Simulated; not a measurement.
The numbers below are computed, except where a source is named.
Mean orbital radii <r> (bohr) of the francium ion Fr+, [Rn], at several levels of relativity; Dirac values are averaged over j with weights 2j + 1. Spin-unpolarised spherical Kohn-Sham, PBE, point nucleus unless stated (finite: rms radius 5.6951 fm), a radial shooting solver on a logarithmic mesh with Libxc functionals. A level marked "c x" has the speed of light scaled by that factor and shares open shells by 2j + 1; other Dirac levels either fill j = l - 1/2 first or share by 2j + 1.

shell  non-rel.  scalar-rel., finite nucleus  Dirac, low j first  Dirac, 2j+1 shares, finite nucleus  change of magnitude, last against first (%)
3s       0.1825                       0.1605              0.1598                              0.1599                                       -12.40
3p       0.1733                       0.1635              0.1621                              0.1621                                        -6.47
3d       0.1506                       0.1484              0.1484                              0.1484                                        -1.46
4s       0.3940                       0.3502              0.3499                              0.3501                                       -11.15
4p       0.3949                       0.3751              0.3731                              0.3731                                        -5.50
4d       0.3944                       0.3914              0.3916                              0.3916                                        -0.72
4f       0.3897                       0.3971              0.3977                              0.3977                                        +2.06
5s       0.8397                       0.7500              0.7505                              0.7509                                       -10.58
5p       0.8851                       0.8475              0.8444                              0.8444                                        -4.60
5d        1.021                        1.034               1.036                               1.036                                        +1.46
6s        1.981                        1.761               1.764                               1.765                                       -10.89
6p        2.292                        2.236               2.230                               2.230                                        -2.72

Cost: 4 timed runs behind this took 0.14 to 0.2 s of wall time each, on one thread (processor not recorded).
